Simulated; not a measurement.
Sm III, configuration [Xe] 4f6. All-electron calculation, Dirac Kohn-Sham, PBE, spin-unpolarised, spherical densities, point nucleus; open shells fill j = l - 1/2 first. Program: a radial shooting solver on a logarithmic mesh with Libxc functionals.

Unscreened Slater integrals over Kohn-Sham orbitals (eV). Large and small components are both included. Empty in this configuration: 4f7/2.

integral          value
F0(4f5/2,4f5/2)  26.034
F2(4f5/2,4f5/2)  11.909
F4(4f5/2,4f5/2)  7.3850
F0(4f5/2,5p3/2)  17.246
F2(4f5/2,5p3/2)  6.1499
G2(4f5/2,5p3/2)  3.5406
G4(4f5/2,5p3/2)  2.6543
F0(4f5/2,5p1/2)  18.022
G2(4f5/2,5p1/2)  4.0021
F0(4f5/2,5s1/2)  19.643
G3(4f5/2,5s1/2)  4.1144
F0(4f5/2,4f7/2)  25.835
F2(4f5/2,4f7/2)  11.804
F4(4f5/2,4f7/2)  7.3170
G2(4f5/2,4f7/2)  11.783
G4(4f5/2,4f7/2)  7.3045
G6(4f5/2,4f7/2)  5.2307
F0(5p3/2,5p3/2)  14.614
F2(5p3/2,5p3/2)  7.8682
F0(5p3/2,5p1/2)  15.011
G2(5p3/2,5p1/2)  8.0108
F0(5p3/2,5s1/2)  15.778
G1(5p3/2,5s1/2)  10.379
F0(5p3/2,4f7/2)  17.184
F2(5p3/2,4f7/2)  6.1834
G2(5p3/2,4f7/2)  3.6093
G4(5p3/2,4f7/2)  2.6971
F0(5p1/2,5p1/2)  15.453
F0(5p1/2,5s1/2)  16.313
G1(5p1/2,5s1/2)  11.145
F0(5p1/2,4f7/2)  17.952
G4(5p1/2,4f7/2)  3.0169
F0(5s1/2,5s1/2)  17.365
F0(5s1/2,4f7/2)  19.556
G3(5s1/2,4f7/2)  4.1615
F0(4f7/2,4f7/2)  25.639
F2(4f7/2,4f7/2)  11.702
F4(4f7/2,4f7/2)  7.2513
F6(4f7/2,4f7/2)  5.1918

The run behind this needed 0.23 s (wall time) on one thread (processor not recorded).
